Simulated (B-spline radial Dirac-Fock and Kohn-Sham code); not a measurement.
Calculated with a radial B-spline solver, using multi-electron Dirac-Fock with separately optimised hole states, Breit and Lamb-shift corrections added in first order. Free atoms and ions in their tabulated ground configurations, energies from the vacuum level.

Question: Order these levels by binding energy, lowest first.
A. Eu⁶⁺ 3s
B. Gd⁴⁺ 3p3/2
C. Bk 4s
D. Bh⁺ 4p1/2
E. Rf⁴⁺ 4d3/2
F. Ta⁶⁺ 3p1/2

Answer: E (1288.5 eV), B (1612.2 eV), C (1758.9 eV), A (1906.1 eV), D (2324.2 eV), F (2571.4 eV).
